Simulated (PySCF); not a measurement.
Species: C5H13Si2 (doublet state).
Cartesian coordinates in Å at the GFN2-xTB level; atoms count from 1:
```
atom  x, y, z in Å
C1     2.560   -0.976   -0.696
C2     2.111   -0.302    0.541
C3     1.096    0.764    0.537
C4    -0.312    0.196    0.830
Si5   -1.794    1.430    0.810
C6    -2.709    0.155   -0.290
Si7   -1.135   -0.922   -0.502
H8     1.972   -1.880   -0.905
H9     2.463   -0.315   -1.556
H10    3.601   -1.293   -0.608
H11    2.353   -0.768    1.483
H12    1.322    1.508    1.310
H13    1.080    1.271   -0.430
H14   -0.255   -0.325    1.790
H15   -2.412    1.730    2.104
H16   -1.478    2.685    0.123
H17   -3.137    0.545   -1.209
H18   -3.513   -0.358    0.232
H19   -0.548   -0.795   -1.838
H20   -1.271   -2.341   -0.162
```

The hyperfine couplings belong to this conformer and change with its torsions.

The species is `C([CH]C)C1[SiH2]C[SiH2]1` [radical].

Computed, not measured: UKS B3LYP, pcH-1 on C H Si, non-relativistic, mean-field spin-orbit, GIAO in PySCF. Geometry: GFN2-xTB, one conformer, isolated molecule. A GFN2-xTB geometry isn't a minimum of the functional, and hyperfine couplings can be far from their values at a DFT geometry. Stability of the SCF solution: not tested.

Mulliken spin populations: C1 -0.086, C2 +1.015, C3 -0.077, C4 +0.045, Si5 +0.024, C6 0.000, Si7 -0.002, H8 +0.064, H9 +0.008, H10 +0.023, H11 -0.043, H12 +0.023, H13 +0.005, H14 -0.002, H15 +0.001, H16 -0.001, H17 +0.001, H18 0.000, H19 0.000, H20 0.000.

(1) What dipolar couplings does the calculation give for H8, H9, H10, H12, H13, H14, H15, H16, H17, H18, H19, H20?

(2) Estimate them with point dipoles: put each population ρk at its nucleus, leave out the nucleus itself and the atom bound to it, and sum T = Σ [ρk/(2S)]·C·(3 n nᵀ − 1)/r³ with C = μ0 gₑ μB g_N μN/(4π h) = 79.06 MHz Å³.

(3) If all the spin sat on C2, T∥ = 2C/r³. What distance does the computed T3 of H19 then imply?

## Answers

(1) 
```csv
atom,position,distance from C2 (Å),T1 (MHz),T2,T3
H8,"β, 2 bonds from C2",2.14,-5.30,-3.04,8.34
H9,"β, 2 bonds from C2",2.13,-4.77,-4.03,8.81
H10,"β, 2 bonds from C2",2.13,-4.85,-4.60,9.45
H12,"β, 2 bonds from C2",2.12,-5.35,-4.37,9.72
H13,"β, 2 bonds from C2",2.12,-5.11,-3.92,9.03
H14,"γ, 3 bonds from C2",2.68,-5.74,-2.47,8.21
H15,4 bonds from C2,5.20,-0.90,-0.48,1.38
H16,4 bonds from C2,4.69,-1.01,-0.57,1.58
H17,5 bonds from C2,5.60,-0.48,-0.43,0.91
H18,5 bonds from C2,5.63,-0.53,-0.47,1.00
H19,4 bonds from C2,3.60,-1.64,-1.24,2.89
H20,4 bonds from C2,4.01,-1.33,-1.00,2.33
```

(2) 
```tsv
atom	T1 (MHz)	T2	T3	T3, computed	difference in T3 (%)
H8	-8.23	-7.38	15.61	8.34	+87
H9	-8.72	-6.97	15.69	8.81	+78
H10	-9.01	-6.76	15.77	9.45	+67
H12	-8.63	-7.51	16.14	9.72	+66
H13	-8.31	-7.74	16.04	9.03	+78
H14	-3.85	-3.54	7.38	8.21	-10
H15	-0.64	-0.59	1.23	1.38	-11
H16	-0.77	-0.70	1.47	1.58	-7
H17	-0.59	-0.41	1.00	0.91	+10
H18	-0.57	-0.45	1.02	1.00	+2
H19	-1.77	-1.41	3.18	2.89	+10
H20	-1.35	-1.06	2.42	2.33	+4
```

In T3 the estimate is closest for H18 (+2 %, 5.63 Å from C2) and worst for H8 (+87 %, 2.14 Å).

(3) r = (2 × 79.06/2.89)^(1/3) = 3.80 Å, against 3.60 Å in the structure.

Time and hardware: the PySCF run behind this (20 atoms in its input) needed 2.7 min on one thread of Arm Neoverse V1, with a peak memory of 1 GiB. The host was shared with other jobs, which can slow a run.
